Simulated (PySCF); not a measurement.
**Spinor energies of Hs(89+) (hassium, charge +89)**

Start: [Ar] 3d1; 3d5/2 filled at m_j = +5/2. Calculated with PySCF 2.14 in an even-tempered Gaussian basis (14 s from 41 bohr⁻², ratio 2.8; 13 p from 53 bohr⁻², ratio 2.8; 8 d from 53 bohr⁻², ratio 2.8; 3 f from 160 bohr⁻², ratio 3): generalised Hartree-Fock with the X2C-1e Hamiltonian and a Gaussian nucleus; one run each with spin-orbit coupling (SO) screened by Boettger's factors, then bare. This is a chosen level, not necessarily the ground level.

| spinor shell | electrons | ε, screened SO (eV) | ε, bare SO (eV) | weight of nominal j (bare SO) | rms radius, bare SO (bohr) |
| --- | --- | --- | --- | --- | --- |
| 1s1/2 | 2 | -182763.3 | -182753.3 | 1.000 | 0.0116 |
| 2s1/2 | 2 | -43372.3 | -43369.7 | 1.000 | 0.0472 |
| 2p1/2 | 2 | -42389.1 | -42590.1 | 1.000 | 0.0385 |
| 2p3/2 | 4 | -33475.0 | -33440.0 | 1.000 | 0.0503 |
| 3s1/2 | 2 | -16816.5 | -16815.8 | 1.000 | 0.118 |
| 3p1/2 | 2 | -16410.9 | -16462.5 | 1.000 | 0.110 |
| 3p3/2 | 4 | -14017.0 | -14007.2 | 1.000 | 0.131 |
| 3d5/2 | 1 | -13156.9 | -13139.7 | 1.000 | 0.115 |

| quantity | screened SO | bare SO |
| --- | --- | --- |
| E (hartree) | -32064.81241 | -32076.64982 |
| M_J | 5/2 | 5/2 |
| ⟨J²⟩ | 8.750 | 8.750 |
| ⟨L²⟩ | 6.361 | 6.377 |
| ⟨S²⟩ | 1.111 | 1.127 |

Each row is a mean over spinors that exchange with the open shell spreads, by up to 42.132 eV (3p3/2).

Breit and QED terms are absent; they matter most for the inner s and p1/2 levels.

Densities and radii are taken from the X2C orbitals without a picture-change correction, which distorts them close to the nucleus.
